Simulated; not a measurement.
Species: Cm+. Configuration: [Rn] 5f7 7s2. Method: Dirac Kohn-Sham, PBE, spin-unpolarised, spherical densities, point nucleus; open shells are shared between the two j in proportion to 2j + 1; speed of light set to 205.554 atomic units (1.5 times the physical value, a model run); computed with a radial shooting solver on a logarithmic mesh with Libxc functionals.

Unscreened Slater integrals over Kohn-Sham orbitals (cm^-1). Large and small components are both included. Empty in this configuration: 6d3/2.

F0(7s1/2,7s1/2): 52160
F0(7s1/2,5f7/2): 66320
G3(7s1/2,5f7/2): 3110.5
F0(7s1/2,5f5/2): 66377
G3(7s1/2,5f5/2): 3050.5
F0(7s1/2,6p3/2): 63802
G1(7s1/2,6p3/2): 5380.7
F0(7s1/2,6d3/2): 59511
G2(7s1/2,6d3/2): 18097
F0(5f7/2,5f7/2): 172540
F2(5f7/2,5f7/2): 85720
F4(5f7/2,5f7/2): 55948
F6(5f7/2,5f7/2): 41067
F0(5f7/2,5f5/2): 173520
F2(5f7/2,5f5/2): 86239
F4(5f7/2,5f5/2): 56302
G2(5f7/2,5f5/2): 86192
G4(5f7/2,5f5/2): 56276
G6(5f7/2,5f5/2): 41314
F0(5f7/2,6p3/2): 129920
F2(5f7/2,6p3/2): 54884
G2(5f7/2,6p3/2): 33073
G4(5f7/2,6p3/2): 24842
F0(5f7/2,6d3/2): 95808
F2(5f7/2,6d3/2): 30058
G3(5f7/2,6d3/2): 12198
G5(5f7/2,6d3/2): 9256.6
F0(5f5/2,5f5/2): 174510
F2(5f5/2,5f5/2): 86778
F4(5f5/2,5f5/2): 56673
F0(5f5/2,6p3/2): 130290
F2(5f5/2,6p3/2): 54633
G2(5f5/2,6p3/2): 32422
G4(5f5/2,6p3/2): 24432
F0(5f5/2,6d3/2): 95957
F2(5f5/2,6d3/2): 29762
G1(5f5/2,6d3/2): 15405
G3(5f5/2,6d3/2): 11866
F0(6p3/2,6p3/2): 112910
F2(6p3/2,6p3/2): 61839
F0(6p3/2,6d3/2): 89216
F2(6p3/2,6d3/2): 43063
G1(6p3/2,6d3/2): 49262
G3(6p3/2,6d3/2): 30646
F0(6d3/2,6d3/2): 76575
F2(6d3/2,6d3/2): 40092

Cost: the run behind this needed 0.25 s of wall time on one thread (processor not recorded).
